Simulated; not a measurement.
Input:

```yaml
crystal:
  periodic: [false, false, false]
  atoms:
    - { symbol: Mg, position_ang: [-1.564616, 0.153978, -0.831753] }
    - { symbol: Cl, position_ang: [1.616447, -1.517081, -1.80996] }
    - { symbol: Cl, position_ang: [-3.219095, -0.120419, -2.291784] }
    - { symbol: H, position_ang: [1.647335, -0.716366, -0.758499] }
    - { symbol: Si, position_ang: [0.051088, 0.486688, 1.088773] }
    - { symbol: H, position_ang: [-0.062145, 1.794998, 1.832016] }
    - { symbol: H, position_ang: [1.498058, 0.494787, 0.610027] }
    - { symbol: H, position_ang: [0.032927, -0.576484, 2.161079] }
basis:
  gaussian: { orbitals: def2-SVP }
hamiltonian:
  xc: revpbe
  dispersion: d4
relax:
  f_tol: 0.03
  max_steps: 50
output:
  orbitals: {}
```

Launched with:

```bash
$ dft run input.yaml --threads 2 --pin off --max-ram 3072MiB --backend cpu --events-out ev --progress --plain --runs-dir out
```

Hardware: 2 threads of Intel(R) Xeon(R) 6975P-C (Granite Rapids) (shared host).

**Question.** Roughly how long does this run take, and how much memory?

**Answer.** 10 s, with a peak of 0.16 GiB, for 12 ionic steps.
